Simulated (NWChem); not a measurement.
System: AlH$_{2}$OClF$_{2}$; SMILES of its parts O.[F][Al]([F])[Cl]

Output (shortened):

```
             Northwest Computational Chemistry Package (NWChem) 7.3.0
             --------------------------------------------------------

                             Geometry "geometry" -> ""
                             -------------------------

 Output coordinates in angstroms (scale by  1.889725989 to convert to a.u.)

  No.       Tag          Charge          X              Y              Z
 ---- ---------------- ---------- -------------- -------------- --------------
    1 Al                  13.0000     0.08324700    -0.18709500     0.16366300
    2 F                    9.0000     1.64872000    -0.77555000    -0.04669400
    3 F                    9.0000    -0.97288200    -1.15238200     1.05481800
    4 Cl                  17.0000    -0.20364700     1.89607900     0.19520900
    5 O                    8.0000    -0.54366400    -0.90226500    -1.57363000
    6 H                    1.0000    -1.20893400    -1.58746900    -1.34701500
    7 H                    1.0000     0.22655900    -1.38091600    -1.94924800

 Effective nuclear repulsion energy (a.u.)     297.5998944190

                                 NWChem DFT Module
                                 -----------------

 Summary of "ao basis" -> "ao basis" (spherical)
 ------------------------------------------------------------------------------
       Tag                 Description            Shells   Functions and Types
 ---------------- ------------------------------  ------  ---------------------
 Al                         def2-svp                 8       18   4s3p1d
 F                          def2-svp                 6       14   3s2p1d
 Cl                         def2-svp                 8       18   4s3p1d
 O                          def2-svp                 6       14   3s2p1d
 H                          def2-svp                 3        5   2s1p

            General Information
            -------------------
          SCF calculation type: DFT
          Wavefunction type:  closed shell.
          No. of atoms     :     7
          No. of electrons :    58
           Alpha electrons :    29
            Beta electrons :    29
          Charge           :     0
          Spin multiplicity:     1
          Use of symmetry is: off; symmetry adaption is: off
          Maximum number of iterations: 150
          AO basis - number of functions:    88
                     number of shells:    40
          Convergence on energy requested:  1.00D-06
          Convergence on density requested:  1.00D-05
          Convergence on gradient requested:  5.00D-04

              XC Information
              --------------
                         B3LYP Method XC Potential
                     Hartree-Fock (Exact) Exchange  0.200
                        Slater Exchange Functional  0.800 local
                    Becke 1988 Exchange Functional  0.720 non-local
              Lee-Yang-Parr Correlation Functional  0.810
                  VWN I RPA Correlation Functional  0.190 local

             Grid Information
             ----------------
          Grid used for XC integration:  medium
          Radial quadrature: Mura-Knowles
          Angular quadrature: Lebedev.
          Tag              B.-S. Rad. Rad. Pts. Rad. Cut. Ang. Pts.
          ---              ---------- --------- --------- ---------
          Al                  1.25       88           8.0       590
          F                   0.50       49           9.0       434
          Cl                  1.00       88          11.0       590
          O                   0.60       49           9.0       434
          H                   0.35       45          10.0       434
          Grid pruning is: on
          Number of quadrature shells:   413
          Spatial weights used:  Erf1

      Superposition of Atomic Density Guess
      -------------------------------------

 Sum of atomic energies:        -975.38967103

      Non-variational initial energy
      ------------------------------

 Total energy =    -976.060713
 1-e energy   =   -1946.383808
 2-e energy   =     672.723201
 HOMO         =      -0.458690
 LUMO         =      -0.010429

     ---------------------------------------------
      Total Density - Mulliken Population Analysis
     ---------------------------------------------

    Atom       Charge   Shell Charges
 -----------   ------   -------------------------------------------------------
    1 Al  13    11.42   2.00  1.99  0.53  0.02  5.93  0.48  0.23  0.25
    2 F    9     9.68   1.99  1.15  0.79  3.56  2.18  0.00
    3 F    9     9.68   1.99  1.15  0.79  3.56  2.18  0.00
    4 Cl  17    17.46   2.00  1.99  1.22  0.72  5.94  2.17  3.40  0.01
    5 O    8     8.48   1.99  1.07  0.59  2.96  1.85  0.00
    6 H    1     0.64   0.50  0.08  0.06
    7 H    1     0.64   0.50  0.08  0.06

   convergence    iter        energy       DeltaE   RMS-Dens  Diis-err
 ---------------- ----- ----------------- --------- --------- ---------
 d= 0,ls=0.0,diis     1   -978.4831540297 -1.28D+03  1.76D-02  1.08D+00
 d= 0,ls=0.0,diis     2   -978.4109722281  7.22D-02  9.30D-03  2.25D+00
 d= 0,ls=0.0,diis     3   -978.5956540264 -1.85D-01  1.20D-03  2.48D-02
 d= 0,ls=0.0,diis     4   -978.5971914136 -1.54D-03  5.48D-04  5.18D-03
 d= 0,ls=0.0,diis     5   -978.5977071203 -5.16D-04  1.01D-04  3.66D-04
  Resetting Diis
 d= 0,ls=0.0,diis     6   -978.5977374952 -3.04D-05  4.11D-05  1.79D-05
 d= 0,ls=0.0,diis     7   -978.5977397618 -2.27D-06  1.01D-05  3.93D-07
 d= 0,ls=0.0,diis     8   -978.5977397443  1.75D-08  5.35D-06  5.76D-07

         Total DFT energy =     -978.597739744298
      One electron energy =    -1950.461068076985
           Coulomb energy =      751.657497886591
    Exchange-Corr. energy =      -77.394063972944
 Nuclear repulsion energy =      297.599894419040

 Numeric. integr. density =       58.000006758416

                       DFT Final Molecular Orbital Analysis
                       ------------------------------------

 Vector   27  Occ=2.000000D+00  E=-3.659234D-01
              MO Center= -6.4D-02,  1.1D+00,  2.4D-01, r^2= 3.2D+00
   Bfn.  Coefficient  Atom+Function         Bfn.  Coefficient  Atom+Function
  ----- ------------  ---------------      ----- ------------  ---------------
    58      0.467777  4 Cl py                55      0.379557  4 Cl py
    37     -0.243002  3 F  py                23     -0.238578  2 F  py
    52      0.222643  4 Cl py                40      0.154846  3 F  py
    26      0.153587  2 F  py                 9     -0.145821  1 Al py
     3     -0.124644  1 Al s                 49      0.112396  4 Cl s

 Vector   28  Occ=2.000000D+00  E=-3.141006D-01
              MO Center= -1.9D-01,  1.8D+00,  1.9D-01, r^2= 1.4D+00
   Bfn.  Coefficient  Atom+Function         Bfn.  Coefficient  Atom+Function
  ----- ------------  ---------------      ----- ------------  ---------------
    59      0.575580  4 Cl pz                56      0.426517  4 Cl pz
    53      0.249183  4 Cl pz                57      0.239061  4 Cl px
    54      0.177279  4 Cl px                51      0.103567  4 Cl px
    13      0.090912  1 Al pz                15      0.052289  1 Al d -1
    24      0.051552  2 F  pz                69      0.045906  5 O  py

 Vector   29  Occ=2.000000D+00  E=-3.105868D-01
              MO Center= -1.7D-01,  1.7D+00,  2.1D-01, r^2= 1.6D+00
   Bfn.  Coefficient  Atom+Function         Bfn.  Coefficient  Atom+Function
  ----- ------------  ---------------      ----- ------------  ---------------
    57      0.567451  4 Cl px                54      0.421150  4 Cl px
    51      0.245678  4 Cl px                59     -0.238728  4 Cl pz
    56     -0.177181  4 Cl pz                53     -0.103359  4 Cl pz
    23      0.101728  2 F  py                37     -0.097520  3 F  py
    58      0.081859  4 Cl py                11      0.078975  1 Al px

 Vector   30  Occ=0.000000D+00  E=-3.235160D-02
              MO Center= -3.5D-01, -1.2D+00, -1.2D+00, r^2= 4.3D+00
   Bfn.  Coefficient  Atom+Function         Bfn.  Coefficient  Atom+Function
  ----- ------------  ---------------      ----- ------------  ---------------
    67      0.808378  5 O  s                 80     -0.601216  6 H  s
    85     -0.600832  7 H  s                  4     -0.584816  1 Al s
    66      0.228455  5 O  s                 72     -0.222990  5 O  py
    69     -0.179235  5 O  py                58     -0.155436  4 Cl py
    50      0.150026  4 Cl s                 79     -0.149412  6 H  s

 Vector   31  Occ=0.000000D+00  E= 2.970727D-02
              MO Center=  3.1D-01, -1.6D-01,  7.2D-01, r^2= 4.7D+00
   Bfn.  Coefficient  Atom+Function         Bfn.  Coefficient  Atom+Function
  ----- ------------  ---------------      ----- ------------  ---------------
     4      0.946456  1 Al s                 13      0.443918  1 Al pz
    67      0.364156  5 O  s                 80     -0.338658  6 H  s
    85     -0.337607  7 H  s                 50     -0.278386  4 Cl s
    58      0.260052  4 Cl py                21     -0.211840  2 F  s
    35     -0.211634  3 F  s                  2      0.186674  1 Al s

 Vector   32  Occ=0.000000D+00  E= 5.462412D-02
              MO Center= -4.8D-01, -1.5D+00, -1.6D+00, r^2= 3.2D+00
   Bfn.  Coefficient  Atom+Function         Bfn.  Coefficient  Atom+Function
  ----- ------------  ---------------      ----- ------------  ---------------
    80      1.145062  6 H  s                 85     -1.145547  7 H  s
    71      0.530664  5 O  px                68      0.353804  5 O  px
    73     -0.222718  5 O  pz                79      0.188074  6 H  s
    84     -0.188202  7 H  s                 70     -0.148522  5 O  pz
    11     -0.117276  1 Al px                21      0.085160  2 F  s

     ---------------------------------------------
      Total Density - Mulliken Population Analysis
     ---------------------------------------------

    Atom       Charge   Shell Charges
 -----------   ------   -------------------------------------------------------
    1 Al  13    12.09   2.00  1.98  0.63 -0.05  5.92  0.78  0.40  0.43
    2 F    9     9.42   1.99  1.12  0.81  3.35  2.15  0.00
    3 F    9     9.42   1.99  1.12  0.81  3.35  2.15  0.00
    4 Cl  17    17.30   2.00  1.98  1.26  0.68  5.93  2.16  3.26  0.01
    5 O    8     8.22   1.99  1.08  0.58  2.91  1.65  0.01
    6 H    1     0.77   0.64  0.06  0.07
    7 H    1     0.77   0.64  0.06  0.07

     -------------------------------------------
      Total Density - Lowdin Population Analysis
     -------------------------------------------

    Atom       Charge   Shell Charges
 -----------   ------   -------------------------------------------------------
    1 Al  13    12.75   2.00  1.92  0.48  0.18  5.81  0.94  0.66  0.77
    2 F    9     9.26   1.98  1.01  0.78  3.23  2.27  0.00
    3 F    9     9.26   1.98  1.01  0.78  3.23  2.27  0.00
    4 Cl  17    17.07   2.00  1.96  1.04  0.78  5.82  2.27  3.19  0.01
    5 O    8     7.94   1.97  0.85  0.55  2.70  1.85  0.02
    6 H    1     0.86   0.53  0.16  0.17
    7 H    1     0.86   0.53  0.16  0.17

     Multipole analysis of the density
     ---------------------------------

     L   x y z        total         alpha         beta         nuclear
     -   - - -        -----         -----         ----         -------
     0   0 0 0     -0.000000    -29.000000    -29.000000     58.000000

     1   1 0 0     -0.446717      1.315760      1.315760     -3.078237
     1   0 1 0     -1.154536     -2.715696     -2.715696      4.276856
     1   0 0 1     -1.460079      0.560658      0.560658     -2.581394

     2   2 0 0    -31.972888    -83.221594    -83.221594    134.470300
     2   1 1 0      1.897308      5.687420      5.687420     -9.477531
     2   1 0 1      1.836579      5.197218      5.197218     -8.557856
     2   0 2 0    -29.093559   -175.024743   -175.024743    320.955927
     2   0 1 1      5.610336    -17.672844    -17.672844     40.956024
     2   0 0 2    -26.275470    -78.227389    -78.227389    130.179308

                     NWChem Electrostatic Potential Fit Module
                     -----------------------------------------

 Atom parameters

 Number of atoms is                                    7
 Number of basis functions is                         88

 Grid parameters

 Maximum number of grid points is                  33814
 Number of grid points is                          33813
 Grid range                                     0.300000 nm
 Grid spacing                                   0.020000 nm
 Probe radius                                   0.070000 nm
 Atom radius factor                             1.000000

 Atomic radii

    1    0.100000
    8    0.136000
    9    0.128000
   13    0.195000
   17    0.169000
 FASTESP  F
  using M.O. file = ./job.movecs

    Atom              Coordinates                           Charge

                                                  ESP

    1 Al    0.008325   -0.018710    0.016366    1.028881
    2 F     0.164872   -0.077555   -0.004669   -0.462184
    3 F    -0.097288   -0.115238    0.105482   -0.462559
    4 Cl   -0.020365    0.189608    0.019521   -0.331547
    5 O    -0.054366   -0.090227   -0.157363   -0.636466
    6 H    -0.120893   -0.158747   -0.134702    0.432315
    7 H     0.022656   -0.138092   -0.194925    0.431559
                                            ------------
                                                0.000000

 Dipole moment                                  1.962705

 Quadrupole moment Qxx                         -2.784398
                   Qyy                         -4.310737
                   Qzz                          7.095135

 RMS deviation kJ/mol                           0.057811

 RRMS %                                        12.329414
```

Level: B3LYP/def2-SVP. The geometry was optimised at PBE-D3(BJ)/def2-SVP. B3LYP is NWChem's, with the RPA form of VWN correlation.

Q: Reconstruct the input file.

A: One answer among several that fit: the input that was run:
```
start job
memory heap 200 mb stack 900 mb global 1100 mb
geometry units angstroms noautosym nocenter noautoz
  Al     0.083247    -0.187095     0.163663
  F      1.648720    -0.775550    -0.046694
  F     -0.972882    -1.152382     1.054818
  Cl    -0.203647     1.896079     0.195209
  O     -0.543664    -0.902265    -1.573630
  H     -1.208934    -1.587469    -1.347015
  H      0.226559    -1.380916    -1.949248
end
basis spherical
  Al library def2-svp
  F library def2-svp
  Cl library def2-svp
  O library def2-svp
  H library def2-svp
end
dft
  xc b3lyp
  iterations 150
  mulliken
end
task dft energy
esp
  recalculate
  probe 0.07
  range 0.3
  factor 1.0
  spacing 0.02
end
task esp
```
